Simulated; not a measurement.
Np+, 92 electrons, occupied as [Rn] 5f6 (not the ground configuration). All-electron calculation, Dirac Kohn-Sham, PBE, spin-unpolarised, spherical densities, finite nucleus; open shells are shared between the two j in proportion to 2j + 1; Fermi nuclear charge, rms radius 5.8948 fm. Program: a radial shooting solver on a logarithmic mesh with Libxc functionals.

Radial electron density D(r) = 4 pi r^2 rho(r):

| r (bohr) | D(r) (e/bohr) |
|---|---|
| 0.002409 | 68.47 |
| 0.002804 | 79.55 |
| 0.003265 | 91.33 |
| 0.00377 | 102.8 |
| 0.004389 | 114.6 |
| 0.00511 | 125.5 |
| 0.005949 | 134.7 |
| 0.00687 | 141.1 |
| 0.007998 | 144.7 |
| 0.009311 | 144.8 |
| 0.01084 | 141.6 |
| 0.01252 | 136.5 |
| 0.01457 | 130.8 |
| 0.01697 | 127.3 |
| 0.01975 | 128.4 |
| 0.02281 | 135.1 |
| 0.02655 | 147.8 |
| 0.03091 | 163.2 |
| 0.0357 | 175.4 |
| 0.04156 | 180.5 |
| 0.04838 | 175.0 |
| 0.05633 | 161.8 |
| 0.06505 | 149.6 |
| 0.07573 | 146.1 |
| 0.08816 | 155.5 |
| 0.1026 | 170.2 |
| 0.1185 | 175.5 |
| 0.138 | 162.1 |
| 0.1606 | 135.0 |
| 0.1855 | 113.5 |
| 0.216 | 109.8 |
| 0.2514 | 121.0 |
| 0.2927 | 127.0 |
| 0.338 | 114.3 |
| 0.3935 | 86.04 |
| 0.4581 | 59.28 |
| 0.5334 | 45.20 |
| 0.616 | 41.08 |
| 0.7171 | 37.91 |
| 0.8348 | 31.53 |
| 0.9718 | 23.70 |
| 1.122 | 17.73 |
| 1.307 | 13.65 |
| 1.521 | 10.77 |
| 1.757 | 8.214 |
| 2.045 | 5.579 |
| 2.381 | 3.344 |
| 2.772 | 1.777 |
| 3.201 | 0.8932 |
| 3.726 | 0.4107 |
| 4.338 | 0.1886 |
| 5.05 | 0.08876 |
| 5.832 | 0.04343 |
| 6.79 | 0.01930 |

D(r) has 4 maxima, at r = 0.00866, 0.0416, 0.116, 0.286 bohr, and minima at 0.0178, 0.0733, 0.206 bohr, inside which lie 2.08, 10.93, 30.25 electrons.

Timing: the calculation behind this took 0.22 s of wall time on one thread (processor not recorded).
